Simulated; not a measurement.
The first iterations of a band of CH4 + H4OSn (11 atoms, charge 0, multiplicity 1).

Theory: RKS revPBE-D4/def2-mTZVP.

| Quantity | Value |
| --- | --- |
| movable images | 7 |
| climbing image | yes |
| spring | 5.0 eV/Å² |
| optimiser | quadratic models (default) |
| start path | through a guess of the saddle point |
| force threshold | 0.05 eV/Å |
| iteration limit | 60 |
| end points | relaxed |

First end point:

```xyz
11
Properties=species:S:1:pos:R:3
Sn -0.760 1.544 0.646
O -0.324 -0.014 1.858
H -1.830 0.863 -0.515
H -1.508 2.785 1.596
H 0.705 2.119 -0.071
H 0.641 -1.481 -0.159
C 0.756 -1.519 -1.250
H -0.065 0.299 2.745
H 1.371 -2.385 -1.527
H 1.246 -0.601 -1.603
H -0.232 -1.610 -1.720
```

Last end point:

```xyz
11
Properties=species:S:1:pos:R:3
Sn -0.603 1.061 -0.476
O 0.638 -0.762 2.023
H -1.224 2.109 -1.719
H -1.916 0.692 0.589
H 0.605 1.955 0.386
H 0.007 -1.115 2.678
C 0.223 -0.723 -1.389
H 1.176 -0.133 2.538
H 0.715 -1.321 -0.613
H 0.956 -0.451 -2.161
H -0.576 -1.314 -1.856
```

| iteration | highest image above the first end (eV) | largest band force component (eV/Å) |
| --- | --- | --- |
| 1 | 25.101 | 151.162 |
| 2 | 6.936 | 42.940 |
| 3 | 3.786 | 22.532 |
| 4 | 1.917 | 8.136 |
| 5 | 2.121 | 3.921 |
| 6 | 2.151 | 2.436 |
| 7 | 2.030 | 3.833 |
| 8 | 1.965 | 3.337 |
| 9 | 1.885 | 1.296 |
| 10 | 1.638 | 0.820 |
| 11 | 1.455 | 0.708 |
| 12 | 1.257 | 0.859 |
| 13 | 1.092 | 0.908 |
| 14 | 1.191 | 1.043 |

Question: Does the band converge within its limit, and where does its top end?

Answer: It converged. It ended after 43 iterations with the highest image 1.981 eV above the first end. Neighbouring images differ by up to 1.9 eV, so the band resolves the path poorly. A vibrational analysis at the climbing image gives one clearly imaginary mode, 1345i cm⁻¹: a first-order saddle point. The orbitals stay closed-shell, which can raise the energy where a bond breaks towards radicals; this wasn't checked here.

Run time: 8.3 min on 2 threads of Intel(R) Xeon(R) CPU @ 2.80GHz (Skylake/Cascade Lake) (shared host), peak memory 0.21 GiB.
